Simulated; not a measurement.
Reactions of C3H8OSi (`C=CO[SiH2]C`).

Gas-phase electronic energies from the program, PBE0-D4/def2-TZVP geometries. CCSD(T)/CBS adds triple-zeta CCSD(T) − MP2 to the extrapolated MP2 energy (def2 sets, frozen cores). This one scheme is used for every species. DFT in def2-TZVPP. For Se outer-core shells are correlated without core-valence functions, which leaves a few kJ/mol of doubt a bond. Scalar relativity is left out up to krypton. Each species was taken in one conformer, which may not be the lowest.

| reaction | B2PLYP (kcal/mol) | PBE0-D4 (kcal/mol) | HF/CBS(def2) (kcal/mol) | ωB97M-V (kcal/mol) | CCSD(T)/CBS(def2) (kcal/mol) |
| --- | --- | --- | --- | --- | --- |
| `C=CO[SiH2]C` → `C=C([SiH3])OC` | 41.6 | 40.3 | 43.7 | 41.9 | 42.1 |
| `C=CO[SiH2]C` + `C[NH][Al]([F])[Cl]` → `C=CO[SiH2]F` + `C[NH][Al]([CH3])[Cl]` | 7.0 | 7.6 | 6.2 | 7.0 | 7.5 |
| `C=CO[SiH2]C` + `F[SiH2][SiH](Cl)Cl` → `C[SiH2][SiH](Cl)Cl` + `C=CO[SiH2]F` | -6.9 | -6.8 | -6.9 | -6.9 | -7.0 |
| `C=CO[SiH2]C` → `OC1([SiH3])CC1` | 45.1 | 38.8 | 49.1 | 42.1 | 43.4 |
| `C=CO[SiH2]C` → `CC1OC[SiH2]1` | 45.1 | 39.4 | 50.7 | 42.5 | 43.6 |
| `C=CO[SiH2]C` + `B[SeH]` → `B[Se]C=C` + `C[SiH2]O` | -6.5 | -5.6 | -3.7 | -5.2 | -7.3 |

Largest T1 diagnostic: 0.013, for `B[Se]C=C`.

Wall-clock times of runs on species here: PBE0-D4/def2-TZVP vibrational analysis (7 runs), 31 s to 3.3 min each. They ran on 2 to 4 threads of various Arm Neoverse and Intel Xeon processors (where recorded). Some shared hosts; development build.
